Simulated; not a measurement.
Someone proposes this structure and relaxes it. Ge(OH)4 (intended: SMILES [OH][Ge]([OH])([OH])[OH]), bond O3-H7 stretched by 1.4 A.

```xyz
9

O      0.3994     1.3154    -1.0608
Ge    -0.0324    -0.0690    -0.1303
O     -1.2057     0.2497     1.0903
O     -0.7167    -1.2346    -1.2005
O      1.4040    -0.6022     0.6472
H     -0.2324     1.5986    -1.7186
H     -0.3534     1.0906     3.1194
H     -1.4502    -1.7356    -0.8471
H      2.1872    -0.6127     0.1002
```
Charge 0, spin multiplicity 1.

Calculation: B3LYP (VWN5)/def2-TZVP, restricted.

After 11 energy evaluations the energy has fallen by 143.3 kcal/mol and the intended bonds are there. Against the start: Newly counted as bonds: O3–H7 (2.36 → 0.96 Å). The end point (S4): minimum.

Final geometry:
Bond lengths (Å): O1–Ge2 1.767, O1–H6 0.964, Ge2–O3 1.767, Ge2–O4 1.767, Ge2–O5 1.767, O3–H7 0.964, O4–H8 0.964, O5–H9 0.964; angles (°): Ge2–O1–H6 112.3, O1–Ge2–O3 116.3, O1–Ge2–O4 106.1, O1–Ge2–O5 106.2, O3–Ge2–O4 106.2, O3–Ge2–O5 106.1, O4–Ge2–O5 116.3, Ge2–O3–H7 112.3, Ge2–O4–H8 112.4, Ge2–O5–H9 112.3.

Bonds are judged by distance (1.2 times the sum of covalent radii, 1.32 for bridging hydrogen, 1.5 where pieces are held stiffly; atoms across a flat four-ring of two O, N, S or halogen bridges, and doubly bridged s-block atoms, are not joined).
